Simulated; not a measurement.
Results of a calculation; reference values are marked as such.
Ionisation ladder of einsteinium, from Es LXXXIX to Es XCVI. Each ion is in the ground configuration listed by NIST, and IE = E(next ion) - E(this ion). Level of theory: non-relativistic Kohn-Sham, TPSS, spin-polarised, spherical densities, point nucleus; open shells are filled with parallel spins first (spin-orbit coupling, left out, can overturn this in heavy ions); meta-GGA in the generalised Kohn-Sham scheme; relativity is left out, which matters for an element this heavy (a radial shooting solver on a logarithmic mesh with Libxc functionals).

| species | configuration | E (hartree) | IE, Delta-SCF (eV) | -e(HOMO) (eV) | HOMO | <r> HOMO (bohr) | IE, NIST (eV) | kind | error (eV) |
|---|---|---|---|---|---|---|---|---|---|
| Es LXXXIX | [Ne] 3s1 | -19211.0670 | 12566.4 | 12500.6 | 3s up | 0.145 | 14700 | theory | -2133.6 |
| Es XC | [Ne] | -18749.2597 | 29047 | 28834 | 2p | 0.0528 | 29700 | theory | -653.2 |
| Es XCI | [He] 2s2 2p5 | -17681.8086 | 29469 | 29259 | 2p down | 0.0526 | 30100 | theory | -631.3 |
| Es XCII | [He] 2s2 2p4 | -16598.8524 | 29878 | 29677 | 2p down | 0.0524 | 30700 | theory | -821.6 |
| Es XCIII | [He] 2s2 2p3 | -15500.8400 | 30447 | 30230 | 2p up | 0.0521 | 31100 | theory | -652.9 |
| Es XCIV | [He] 2s2 2p2 | -14381.9281 | 30878 | 30663 | 2p up | 0.0519 | 37400 | theory | -6522.5 |
| Es XCV | [He] 2s2 2p1 | -13247.1999 | 31295 | 31090 | 2p up | 0.0517 | 38100 | theory | -6804.6 |
| Es XCVI | [He] 2s2 | -12097.1160 | 31881 | 31735 | 2s | 0.0615 | 38900 | theory | -7019.2 |

Reference values: NIST Atomic Spectra Database (exp. = measured, semi-emp. = semi-empirical, theory = theoretical value adopted there). The ionisation energy per charge of the ion left behind rises most, in proportion, at Es XC ([Ne]), from 141.20 to 322.74 eV. Relativity is left out here, which matters for elements this heavy. Open shells are spherical and high-spin; term and fine-structure splittings are not resolved.

Cost: 9 timed runs behind this took 0.04 to 0.07 s of wall time each (median 0.06 s), on one thread (processor not recorded).
